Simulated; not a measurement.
Hs II, configuration [Hg] 5f14 6p5.75 6d5.25 7s2 (fractional occupations, a model configuration). Calculated with a radial shooting solver on a logarithmic mesh with Libxc functionals: scalar-relativistic Kohn-Sham, PBE, spin-polarised, spherical densities, point nucleus; open shells are filled with parallel spins first (spin-orbit coupling, left out, can overturn this in heavy ions).

Radial electron density D(r) = 4 pi r^2 rho(r):

| r (bohr) | D(r) (e/bohr) | spin D(r) |
|---|---|---|
| 0.002216 | 113.8 | -0.00000157 |
| 0.003027 | 138.9 | 0.0000598 |
| 0.004135 | 158.9 | 0.000222 |
| 0.005649 | 167.5 | 0.000608 |
| 0.007717 | 161.1 | 0.00145 |
| 0.01054 | 146.2 | 0.00318 |
| 0.01429 | 142.2 | 0.00636 |
| 0.01952 | 167.8 | 0.0126 |
| 0.02667 | 210.8 | 0.0262 |
| 0.03643 | 220.6 | 0.0584 |
| 0.04977 | 186.1 | 0.121 |
| 0.068 | 185.4 | 0.174 |
| 0.0929 | 221.4 | 0.0995 |
| 0.1269 | 181.6 | -0.0257 |
| 0.1734 | 149.9 | 0.172 |
| 0.2369 | 169.1 | 0.264 |
| 0.3236 | 102.6 | -0.000795 |
| 0.4421 | 65.93 | 0.533 |
| 0.6039 | 63.71 | 0.353 |
| 0.8251 | 38.26 | 0.0526 |
| 1.127 | 20.29 | 2.06 |
| 1.54 | 9.994 | 3.43 |
| 2.104 | 4.559 | 2.37 |
| 2.874 | 1.772 | 0.814 |
| 3.926 | 0.4007 | 0.120 |
| 5.364 | 0.03927 | 0.00473 |
| 7.328 | 0.001180 | -0.0000953 |

D(r) has 5 maxima, at r = 0.00579, 0.0328, 0.0952, 0.226, 0.523 bohr, and minima at 0.0131, 0.0584, 0.164, 0.439 bohr, inside which lie 1.79, 10.55, 30.36, 63.01 electrons.

Run time: the calculation behind this took 0.52 s of wall time on one thread (processor not recorded).
